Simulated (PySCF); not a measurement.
Someone meant to run HF/def2-SVP, TDA (PySCF) on AgI, charge -1, doublet, at a GFN2-xTB geometry (such geometries of metal compounds can be far from the true shape) (the multiplicity is a formal guess) (core potentials on Ag, I).

The PySCF input:
```python
from pyscf import gto, scf, tdscf

mol = gto.Mole()
mol.atom = '''
    Ag   -0.000000   -0.000000   -1.613296
    I     0.000000    0.000000    1.430659
'''
mol.basis = 'def2-svp'
mol.ecp = {'Ag': 'def2-svp', 'I': 'def2-svp'}
mol.charge = -1
mol.spin = 1
mol.verbose = 4
mol.build()

mf = scf.UHF(mol)
mf.kernel()
td = mf.TDA()
td.nstate = 5
td.kernel()
td.analyze(verbose=3)
```

It wrote (shortened):

```
PySCF version 2.14.0

[INPUT] verbose = 4
[INPUT] num. atoms = 2
[INPUT] num. electrons = 45
[INPUT] charge = -1
[INPUT] spin (= nelec alpha-beta = 2S) = 1
[INPUT] symmetry False subgroup None
[INPUT] Mole.unit = angstrom
[INPUT] Symbol           X                Y                Z      unit          X                Y                Z       unit  Magmom
[INPUT]  1 Ag     0.000000000000   0.000000000000  -1.613296000000 AA    0.000000000000   0.000000000000  -3.048687597856 Bohr   0.0
[INPUT]  2 I      0.000000000000   0.000000000000   1.430659000000 AA    0.000000000000   0.000000000000   2.703553687644 Bohr   0.0

nuclear repulsion = 82.5765082555425
number of shells = 21
number of NR pGTOs = 118
number of NR cGTOs = 57
basis = def2-svp
ecp = {'Ag': 'def2-svp', 'I': 'def2-svp'}

******** <class 'pyscf.scf.uhf.UHF'> ********
method = UHF
initial guess = minao
damping factor = 0
level_shift factor = 0
DIIS = <class 'pyscf.scf.diis.CDIIS'>
diis_start_cycle = 1
diis_space = 8
diis_damp = 0
SCF conv_tol = 1e-09
SCF conv_tol_grad = None
SCF max_cycles = 50
direct_scf = True
direct_scf_tol = 1e-13
number electrons alpha = 23  beta = 22
Set gradient conv threshold to 3.16228e-05
init E= -397.324715994748

cycle= 1 E= -441.409766450299  delta_E= -44.1  |g|= 1.77  |ddm|= 5.79
cycle= 2 E= -442.082061533  delta_E= -0.672  |g|= 1.12  |ddm|= 4.55
cycle= 3 E= -442.7993797573  delta_E= -0.717  |g|= 0.181  |ddm|= 2.14
cycle= 4 E= -442.830393462497  delta_E= -0.031  |g|= 0.0492  |ddm|= 0.425
cycle= 5 E= -442.834936040711  delta_E= -0.00454  |g|= 0.0218  |ddm|= 0.164
cycle= 6 E= -442.836459459273  delta_E= -0.00152  |g|= 0.00996  |ddm|= 0.115
cycle= 7 E= -442.83679226725  delta_E= -0.000333  |g|= 0.00362  |ddm|= 0.0652
cycle= 8 E= -442.836838678732  delta_E= -4.64e-05  |g|= 0.00131  |ddm|= 0.026
cycle= 9 E= -442.836843611818  delta_E= -4.93e-06  |g|= 0.000464  |ddm|= 0.00765
cycle= 10 E= -442.836844252786  delta_E= -6.41e-07  |g|= 0.000202  |ddm|= 0.00253
cycle= 11 E= -442.8368443798  delta_E= -1.27e-07  |g|= 9.43e-05  |ddm|= 0.000912
cycle= 12 E= -442.836844410646  delta_E= -3.08e-08  |g|= 3.13e-05  |ddm|= 0.000573
cycle= 13 E= -442.836844413546  delta_E= -2.9e-09  |g|= 9.38e-06  |ddm|= 0.000196
cycle= 14 E= -442.836844413768  delta_E= -2.22e-10  |g|= 3.61e-06  |ddm|= 4.81e-05
Extra cycle  E= -442.836844413796  delta_E= -2.77e-11  |g|= 2.11e-06  |ddm|= 1.18e-05
converged SCF energy = -442.836844413796  <S^2> = 0.75373131  2S+1 = 2.0037278
<class 'pyscf.tdscf.uhf.TDA'> does not have attributes  nstate

******** <class 'pyscf.tdscf.uhf.TDA'> for <class 'pyscf.scf.uhf.UHF'> ********
nstates = 3
deg_eia_thresh = 1.000e-03
wfnsym = None
conv_tol = 1e-05
eigh lindep = 1e-12
eigh level_shift = 0
eigh max_cycle = 100

Excitation energies (eV)
[2.5049068  2.5049068  3.93042924]

** Excitation energies and oscillator strengths **
Excited State   1:      2.50491 eV    494.97 nm  f=0.2029
Excited State   2:      2.50491 eV    494.97 nm  f=0.2029
Excited State   3:      3.93043 eV    315.45 nm  f=0.4169
```

Task: Why isn't this the intended calculation, and what should change?

Result: td.nstate is no attribute, so the default of three states ran. The run ends without an error and gives excitation energies of 2.50, 2.50, 3.93 eV, where the correct input gives 2.50, 2.50, 3.93, 4.57, 4.74 eV. Mend: td.nstates.
```diff
 td = mf.TDA()
-td.nstate = 5
+td.nstates = 5
 td.kernel()
```
